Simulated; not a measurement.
Results of a calculation; reference values are marked as such.
All-electron atom: Bk LIX in [Kr] 4d3.

Code: a radial shooting solver on a logarithmic mesh with Libxc functionals. Model: non-relativistic Kohn-Sham, LB94 model potential, spin-polarised, spherical densities, point nucleus; open shells are filled with parallel spins first (spin-orbit coupling, left out, can overturn this in heavy ions); relativity is left out, which matters for an element this heavy.

Energy parts (eV):
part                   energy
kinetic             720568.03
electron-nucleus  -1565530.61
Hartree             134251.74
(The LB94 potential has no energy functional, so no total or exchange-correlation energy is given.)

Orbitals (lengths in bohr, moments of r in powers of bohr):
| orbital | occ. | eigenvalue (eV) | <r^4> | <r^2> |
|---|---|---|---|---|
| 1s down | 1 | -115639.1 | 2.639e-07 | 0.0003239 |
| 1s up | 1 | -115638.8 | 2.639e-07 | 0.0003239 |
| 2s up | 1 | -22970.24 | 0.00004065 | 0.004940 |
| 2s down | 1 | -22967.61 | 0.00004064 | 0.004939 |
| 2p up | 3 | -22379.00 | 0.00002509 | 0.003620 |
| 2p down | 3 | -22377.62 | 0.00002508 | 0.003619 |
| 3s down | 1 | -8179.014 | 0.001191 | 0.02856 |
| 3s up | 1 | -8178.304 | 0.001191 | 0.02856 |
| 3p up | 3 | -7895.346 | 0.001019 | 0.02590 |
| 3p down | 3 | -7895.078 | 0.001020 | 0.02591 |
| 3d up | 5 | -7375.057 | 0.0006325 | 0.01940 |
| 3d down | 5 | -7372.335 | 0.0006334 | 0.01942 |
| 4s up | 1 | -4004.543 | 0.01553 | 0.1064 |
| 4s down | 1 | -3995.458 | 0.01554 | 0.1064 |
| 4p up | 3 | -3873.471 | 0.01495 | 0.1036 |
| 4p down | 3 | -3864.639 | 0.01494 | 0.1035 |
| 4d up | 3 | -3641.330 | 0.01309 | 0.09511 |
| 4d down | 0 | -3633.798 | 0.01306 | 0.09494 |
| 5s up | 0 | -2390.258 | 0.1119 | 0.2901 |
| 5s down | 0 | -2386.012 | 0.1123 | 0.2907 |
| 5p up | 0 | -2324.816 | 0.1124 | 0.2896 |
| 5p down | 0 | -2320.713 | 0.1128 | 0.2901 |

The highest occupied level is 4d up at -3641.3 eV. The spin density at the nucleus is -3.12 e/bohr^3 (1s 1.04, 2s -10.12, 3s 10.24, 4s -4.28). Spin moment in Bohr magnetons: 3. For comparison, the ionisation energy in NIST's Atomic Spectra Database is 3709 eV (theoretical). In exact Kohn-Sham theory the highest level is minus the ionisation energy, but local and semilocal functionals leave it too shallow, through self-interaction and a potential that decays too fast; potentials with the right tail come closer.

Run time: the run behind this needed 0.19 s on one thread (processor not recorded).
